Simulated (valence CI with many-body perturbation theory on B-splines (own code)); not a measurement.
Basis-set convergence for Cf⁸⁴⁺

Computed by valence CI with perturbative core correlation (CI+MBPT): four valence electrons over a frozen Dirac-Fock core [Ne], radial functions for each j: 9 s, 9 p, 8 d, 6 f, 3 g, 1 h, with the one-electron correlation potential Σ1 (screened to all orders), the two-electron term Σ2, the three-electron term Σ3, Breit, model QED; selected single and double excitations, second order for the rest, scaled by the run's own slope (own B-spline code, finite nucleus).

The last digits are not significant, and no measured levels were compared; by estimate large intervals hold to a few tenths of a per cent, small ones and those within an open d or f shell to about a per cent.

The reference run has the lowest level (3s^2 3p1/2^2) J=0 and an ionisation energy of 13450.2 eV. Its largest variational space holds 20000 state functions.

Levels are named by their leading jj configuration (3d3/2^4 stands for four electrons in 3d with j = 3/2), which in mixed levels can hold well under half, so a name can repeat and another be missing.

Changed runs:
A. basis 6 s, 6 p, 5 d, 3 f, 1 g
B. basis 5 s, 5 p, 4 d, 2 f

Excitation energies of the reference run in cm⁻¹, and shifts in cm⁻¹:

```tsv
Level	Reference	A	B
(3s^2 3p1/2 3p3/2) J=1	11534600	-85	-373
(3s^2 3p1/2 3p3/2) J=2	11631700	+58	+77
(3s 3p1/2^2 3p3/2) J=2	13743000	-107	-440
(3s 3p1/2^2 3p3/2) J=1	13999100	-17	-122
(3s^2 3p1/2 3d3/2) J=2	14071100	+144	+239
(3s^2 3p1/2 3d3/2) J=1	14674300	+387	+1291
(3s 3p1/2^2 3d3/2) J=1	16336400	+35	-51
(3s 3p1/2^2 3d3/2) J=2	16427800	+156	+387
(3s^2 3p1/2 3d5/2) J=2	16697700	+201	+481
(3s^2 3p1/2 3d5/2) J=3	16726800	+352	+963
(3s 3p1/2^2 3d5/2) J=3	18911100	+169	+284
(3s 3p1/2^2 3d5/2) J=2	19080500	+350	+1023
Ionisation energy (eV)	13450.2	-0.028	-0.13
```

Cost: 3 timed runs behind this took 11 to 32 s of wall time each, on one thread of Arm Neoverse V1. The hosts were shared with other jobs.
